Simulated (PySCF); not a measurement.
# Two-component Hartree-Fock for Am⁸⁶⁺ (americium, charge +86)

Start: [He] 2s2 2p5; 2p1/2 filled at m_j = +1/2; 2p3/2 filled at m_j = -3/2, -1/2, +1/2, +3/2. Calculated with PySCF 2.14 in an uncontracted even-tempered set (16 s from 86 bohr⁻², ratio 2.4; 14 p from 110 bohr⁻², ratio 2.4; 5 d from 370 bohr⁻², ratio 2.6; 4 f from 560 bohr⁻², ratio 2.6): generalised Hartree-Fock with the X2C-1e Hamiltonian and a Gaussian nucleus; one run each with spin-orbit coupling (SO) screened by Boettger's factors, then bare. This is a chosen level, not necessarily the ground level.

```json
{"spinor shell": "1s1/2", "electrons": "2", "ε, screened SO (eV)": "-135584.7", "ε, bare SO (eV)": "-135584.2", "weight of nominal j (bare SO)": "1.000", "rms radius, bare SO (bohr)": "0.0145"}
{"spinor shell": "2s1/2", "electrons": "2", "ε, screened SO (eV)": "-32960.3", "ε, bare SO (eV)": "-32960.3", "weight of nominal j (bare SO)": "1.000", "rms radius, bare SO (bohr)": "0.0578"}
{"spinor shell": "2p1/2", "electrons": "1", "ε, screened SO (eV)": "-32348.3", "ε, bare SO (eV)": "-32451.9", "weight of nominal j (bare SO)": "1.000", "rms radius, bare SO (bohr)": "0.0479"}
{"spinor shell": "2p3/2", "electrons": "4", "ε, screened SO (eV)": "-27634.0", "ε, bare SO (eV)": "-27611.3", "weight of nominal j (bare SO)": "1.000", "rms radius, bare SO (bohr)": "0.0575"}
```

| quantity | screened SO | bare SO |
| --- | --- | --- |
| E (hartree) | -18413.36667 | -18413.80371 |
| M_J | 1/2 | 1/2 |
| ⟨J²⟩ | 0.750 | 0.750 |
| ⟨L²⟩ | 2.057 | 2.059 |
| ⟨S²⟩ | 0.807 | 0.809 |

Each row is a mean over spinors that exchange with the open shell spreads.

Breit and QED terms are absent; they matter most for the inner s and p1/2 levels.

Densities and radii are taken from the X2C orbitals without a picture-change correction, which distorts them close to the nucleus.
